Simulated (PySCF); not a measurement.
Al2(mu-Br)2(F)4 (Al₂Br₂F₄), SMILES [F][Al]([F])[Br].[F][Al]([F])[Br] (of the two monomers; the molecule is their bridged dimer), neutral, multiplicity 1. Atoms are numbered in the order given.

```xyz
8

Al     0.0000     0.0000    -1.6444
Al     0.0000     0.0000     1.6444
Br     0.0000     1.7874     0.0000
F     -1.4446     0.0000    -2.4494
F      1.4446     0.0000    -2.4494
Br     0.0000    -1.7874     0.0000
F     -1.4446     0.0000     2.4494
F      1.4446     0.0000     2.4494
```
Charge 0, spin multiplicity 1.

Geometry: B3LYP-D3(BJ)/def2-SVP. The isomer is the one that the SMILES or the coordinates give; other isomers of the formula were not compared.

Method: B3LYP/def2-TZVP in PySCF.

ESP charges are fitted to the potential on shells at 1.4 to 2.0 van der Waals radii. Atomic charges (e):

```tsv
atom	ESP fit	Löwdin	IAO	meta-Löwdin	Mulliken
Al1	0.81	?	1.28	1.21	0.76
Al2	0.81	?	1.28	1.21	0.76
Br3	-0.06	?	-0.14	-0.15	-0.11
F4	-0.37	?	-0.57	-0.53	-0.32
F5	-0.37	?	-0.57	-0.53	-0.32
Br6	-0.06	?	-0.14	-0.15	-0.11
F7	-0.37	?	-0.57	-0.53	-0.32
F8	-0.37	?	-0.57	-0.53	-0.32
```

**Question.** Some entries are withheld; supply them. (Estimate from the structure and the level; the computed values follow.)

**Answer.** 
- Al1, Löwdin: -0.61
- Al2, Löwdin: -0.61
- Br3, Löwdin: 0.63
- F4, Löwdin: -0.01
- F5, Löwdin: -0.01
- Br6, Löwdin: 0.63
- F7, Löwdin: -0.01
- F8, Löwdin: -0.01
